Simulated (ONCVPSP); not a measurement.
# How hard is this vanadium ONCV potential?

| Item | Value |
| --- | --- |
| Element | vanadium |
| Generator | ONCVPSP 4.0.1 |
| Type | optimised norm-conserving Vanderbilt (ONCV) |
| Functional | revPBE |
| Relativity | scalar-relativistic |
| Frozen core | [Ne] 3s2 |
| Valence charge | 11 |
| Reference configuration | 3p6 3d3 4s1.5 4p0.5 |
| Partial waves | 4s: rc 2.75 bohr, ncon 4, nbas 8, qcut 1.9 1/bohr, 2 projectors, debl 2.7 Ha; 3p+4p: rc 2.10 bohr, ncon 3, nbas 6, qcut 7.7 1/bohr, 2 projectors; 3d: rc 1.85 bohr, ncon 4, nbas 9, qcut 6.8 1/bohr, local |
| Local potential | the d channel |
| Core correction | Teter function, fcfact 6.7, rcfact 1.65 |

Question: For each optimised wave give the share of its norm inside rc, the residual kinetic energy above qcut (Ha) and the cutoffs (Ha) for errors of 10, 1, 0.1 and 0.01 mHa per electron.

Answer:

```
         wave  norm inside rc  residual KE  10 mHa  1 mHa  0.1 mHa  0.01 mHa
           4s           0.362      5.1e-03     1.3    5.9     20.9      24.5
s projector 2           0.153      3.9e-01     8.3   26.6     31.4      36.1
           3p           0.982      5.6e-08    14.0   17.7     20.7      23.1
           4p           0.047      3.6e-09     9.3   14.2     18.3      21.8
           3d           0.765      4.6e-04    18.3   22.1     61.3      94.0
```

The occupied waves need 22 Ha and 61 Ha for 1 and 0.1 mHa. Note: ghosts flagged at negative energy: s at -12.4 eV; no localised positive-energy state flagged. A true bound ghost makes a file unfit for plane-wave use. 1 of 4 tests not solved or not reliable.

Run time: the ONCVPSP run behind this took 5.3 s (wall time) on one thread (processor not recorded).
